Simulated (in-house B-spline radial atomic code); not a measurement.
**Response and correlation of the curium ion Cm⁹²⁺**

Closed shell [He] 2s2. Computed with an all-electron radial atomic-structure program (B-spline basis): Dirac-Hartree-Fock, relativistic RPA (time-dependent Dirac-Hartree-Fock) for the response and second-order many-body perturbation theory for correlation, no-pair Dirac-Coulomb Hamiltonian, finite nucleus.

| multipole (bohr³, bohr⁵, bohr⁷) | uncoupled | coupled RPA |
| --- | --- | --- |
| dipole | 3.9448e-05 | 6.38e-05 |
| quadrupole | 1.5872e-08 | 1.6049e-08 |
| octupole | 7.0849e-11 | ? |

Q: What is the coupled octupole polarisability?

A: 7.1392e-11 atomic units, +1 % against the uncoupled value.

Q: Which subshells carry the dipole polarisability?

A: 2s1/2 100.0 %, 1s1/2 0.0 %.

Q: What does the dipole shielding factor come to?

A: The dipole shielding factor is 0.040, against the exact N/Z = 4/96 = 0.042 of the non-relativistic theorem.

Dipole polarisability at imaginary frequency:

| u (Eh) | α(iu) (bohr³) |
| --- | --- |
| 0 | 6.38e-05 |
| 17.9 | 2.701e-05 |
| 44.8 | 1.466e-05 |
| 89.7 | 1.104e-05 |
| 135 | 9.033e-06 |
| 179 | 7.453e-06 |
| 269 | 5.137e-06 |
| 359 | 3.731e-06 |
| 448 | 2.864e-06 |
| 628 | 1.882e-06 |
| 897 | 1.187e-06 |
| 1350 | 6.79e-07 |
| 1790 | 4.523e-07 |
| 2690 | 2.457e-07 |
| 4480 | 1.106e-07 |
| 8970 | 3.421e-08 |

Q: What dispersion coefficients follow for two such ions (the dispersion part alone)?

A: C6 = (3/π)∫α(iu)²du = 6.884e-08 hartree·bohr⁶ and C8 = 3.507e-10 hartree·bohr⁸.

Lowest J = 1 odd-parity excitations:

```
energy (eV)  oscillator strength  leading channel  weight
     312.78              0.00685     2s1/2 → p1/2     1.0
     5554.2                0.447     2s1/2 → p3/2     1.0
      20886                0.265     2s1/2 → p1/2     1.0
      22421                0.234     2s1/2 → p3/2     1.0
      27800                0.059     2s1/2 → p1/2     1.0
      28436                0.074     2s1/2 → p3/2     1.0
      30899               0.0232     2s1/2 → p1/2     1.0
      31220               0.0331     2s1/2 → p3/2     1.0
```

Second-order correlation energy by the highest angular momentum of the excited pair (hartree): s -0.03336, p -0.2645, d -0.01115, f -0.002905, g -0.00108, h -0.0004893, i -0.0002369, k -0.0001335.

Q: What is the second-order correlation energy at the partial-wave limit?

A: The listed waves sum to -0.31387 hartree; extrapolating the increments as (l + 1/2)⁻⁴ gives -0.31414 hartree, -2.14 eV per electron.

Timing: the calculation behind this took 0.2 s of wall time on one thread (processor not recorded).
